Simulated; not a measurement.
C9H28Si13⁺, a nanocrystal cut from zinc blende SiC (hydrogen-capped). Charge 1, multiplicity 2. Geometry PBE-D4/def2-SVP, that of the neutral singlet; atoms count from 1.

```xyz
50

Si   -0.234    2.885   -1.683
Si    1.634    2.810    0.803
Si   -0.138    0.588   -3.791
Si   -2.606    0.885   -1.907
Si   -0.727    0.798    0.571
Si   -3.109   -1.191    0.355
Si   -0.636   -1.496   -1.514
Si   -1.240   -1.267    2.841
Si    1.737    0.506   -1.290
Si    3.619    0.438    1.206
Si    1.233   -1.571    0.973
Si    1.131    0.734    3.065
Si   -1.149   -3.584    0.755
C    -1.259    1.814   -2.871
C     0.604    1.759   -0.401
C     2.458    1.664    2.074
C     0.676   -0.523   -2.485
C    -1.779   -0.252   -0.627
C     0.099   -0.327    1.872
C    -2.259   -2.315    1.628
C     0.169   -2.614   -0.206
C     2.559   -0.599    0.020
H     0.817    3.653   -2.445
H    -1.125    3.880   -0.980
H     0.739    3.804    1.501
H     2.680    3.579    0.035
H     0.914    1.328   -4.580
H    -0.948   -0.243   -4.756
H    -3.513    1.865   -1.205
H    -3.448    0.058   -2.847
H    -1.626    1.785    1.277
H    -4.015   -0.207    1.052
H    -3.949   -2.012   -0.591
H    -1.457   -2.333   -2.466
H    -2.133   -0.284    3.557
H    -0.588   -2.149    3.877
H     2.796    1.254   -2.064
H     4.689    1.178    0.442
H     4.296   -0.452    2.218
H     1.894   -2.468    1.992
H     0.233    1.713    3.780
H     1.776   -0.153    4.101
H    -1.965   -4.436   -0.187
H    -0.498   -4.497    1.765
H    -1.752    2.482   -3.612
H     3.051    2.289    2.779
H     1.340   -1.252   -3.003
H    -3.045   -2.854    2.203
H     0.834   -3.340   -0.728
H     3.220   -1.328   -0.503
```

Single mean-field runs in def2-TZVP are fitted with def2-universal-jkfit.

(1) Estimate the Mulliken populations of the heavy atoms from the PBE0/def2-TZVP orbitals of the program.

(2) Where does the spin sit?

(3) And the Mayer bond orders between heavy atoms (over 0.3)?

## Answers

(1) 
| atom | charge (e) | spin (α − β) |
| --- | --- | --- |
| Si1 | 0.03 | 0.01 |
| Si2 | 0.04 | 0.03 |
| Si3 | 0.10 | 0.00 |
| Si4 | 0.03 | 0.01 |
| Si5 | -0.35 | 0.03 |
| Si6 | 0.03 | 0.01 |
| Si7 | -0.07 | 0.01 |
| Si8 | 0.03 | 0.01 |
| Si9 | -0.07 | 0.01 |
| Si10 | 0.10 | 0.01 |
| Si11 | -0.08 | 0.01 |
| Si12 | 0.04 | 0.03 |
| Si13 | 0.10 | 0.00 |
| C14 | -0.31 | 0.03 |
| C15 | 0.13 | 0.08 |
| C16 | -0.31 | 0.02 |
| C17 | -0.14 | 0.09 |
| C18 | 0.13 | 0.10 |
| C19 | 0.13 | 0.08 |
| C20 | -0.31 | 0.03 |
| C21 | -0.14 | 0.09 |
| C22 | -0.14 | 0.06 |
Mulliken values depend strongly on the basis.

(2) Summed by element: Si 0.16, C 0.57, H 0.26, of 1 unpaired in all. Largest on single atoms: C18 0.10, C17 0.09, C21 0.09.

(3) Si1–C14 0.95 (1.90 Å); Si1–C15 0.87 (1.90 Å); Si2–C15 0.82 (1.90 Å); Si2–C16 0.97 (1.90 Å); Si3–C14 0.96 (1.90 Å); Si3–C17 0.91 (1.90 Å); Si4–C14 0.97 (1.90 Å); Si4–C18 0.86 (1.90 Å); Si5–C15 0.87 (1.91 Å); Si5–C18 0.81 (1.91 Å); Si5–C19 0.87 (1.91 Å); Si6–C18 0.86 (1.90 Å); Si6–C20 0.97 (1.90 Å); Si7–C17 0.92 (1.90 Å); Si7–C18 0.86 (1.91 Å); Si7–C21 0.92 (1.90 Å); Si8–C19 0.86 (1.90 Å); Si8–C20 0.95 (1.90 Å); Si9–C15 0.86 (1.91 Å); Si9–C17 0.88 (1.90 Å); Si9–C22 0.93 (1.90 Å); Si10–C16 0.96 (1.90 Å); Si10–C22 0.89 (1.90 Å); Si11–C19 0.86 (1.91 Å); Si11–C21 0.88 (1.90 Å); Si11–C22 0.93 (1.90 Å); Si12–C16 0.97 (1.90 Å); Si12–C19 0.82 (1.90 Å); Si13–C20 0.96 (1.90 Å); Si13–C21 0.91 (1.90 Å).
